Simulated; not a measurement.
All-electron atom: the zirconium ion Zr3+ in [Kr] 4d1 (the NIST ground configuration). Calculated with a radial shooting solver on a logarithmic mesh with Libxc functionals: scalar-relativistic Kohn-Sham, PBE, spin-polarised, spherical densities, point nucleus; open shells are filled with parallel spins first (spin-orbit coupling, left out, can overturn this in heavy ions).

Local quantities along the radius. ELF = 1/(1 + alpha^2) is the electron localisation function; alpha = (tau - tau_W)/tau_unif compares the Pauli kinetic energy density with that of the uniform gas (summed over spins). tau is taken from the large components.

r (bohr)    ELF    alpha
0.001911  1.000  0.02113
0.002207  1.000  0.02145
0.002528  1.000  0.02190
0.00292   0.999  0.02257
0.003372  0.999  0.02347
0.003864  0.999  0.02458
0.004462  0.999  0.02609
0.005153  0.999  0.02803
0.005904  0.999  0.03037
0.006818  0.999  0.03355
0.007812  0.999  0.03745
0.009021  0.998  0.04287
0.01042   0.997  0.05016
0.01194   0.996  0.05951
0.01379   0.995  0.07327
0.01592   0.991  0.09306
0.01824   0.986   0.1203
0.02106   0.974   0.1637
0.02433   0.949   0.2313
0.02787   0.901   0.3308
0.03219   0.803   0.4949
0.03717   0.645   0.7417
0.04259   0.477    1.048
0.04919   0.348    1.368
0.0568    0.304    1.512
0.06508   0.341    1.389
0.07516   0.456    1.093
0.0868    0.605   0.8086
0.09945   0.715   0.6309
0.1148    0.772   0.5438
0.1316    0.765   0.5535
0.152     0.680   0.6867
0.1755    0.499    1.003
0.2011    0.328    1.430
0.2322    0.274    1.629
0.2682    0.371    1.303
0.3072    0.555   0.8960
0.3548    0.711   0.6375
0.4098    0.776   0.5380
0.4695    0.767   0.5506
0.5422    0.673   0.6973
0.6262    0.455    1.095
0.7174    0.247    1.748
0.8285    0.202    1.987
0.9568    0.379    1.280
1.096     0.661   0.7168
1.266     0.803   0.4955
1.462     0.811   0.4829
1.675     0.737   0.5969
1.935     0.558   0.8898
2.216     0.318    1.463
2.56      0.123    2.675
2.956     0.039    4.976
3.387     0.013    8.803
3.911     0.004    16.35
4.517     0.001    33.38
5.175     0.000    76.16
5.977     0.000    223.9

On this mesh the ELF has minima near r = 0.057, 0.23, 0.83 bohr, which separate the shells, and maxima near 0.11 (0.77), 0.41 (0.78), 1.5 (0.81).

Cost: the calculation behind this took 0.28 s of wall time on one thread (processor not recorded).
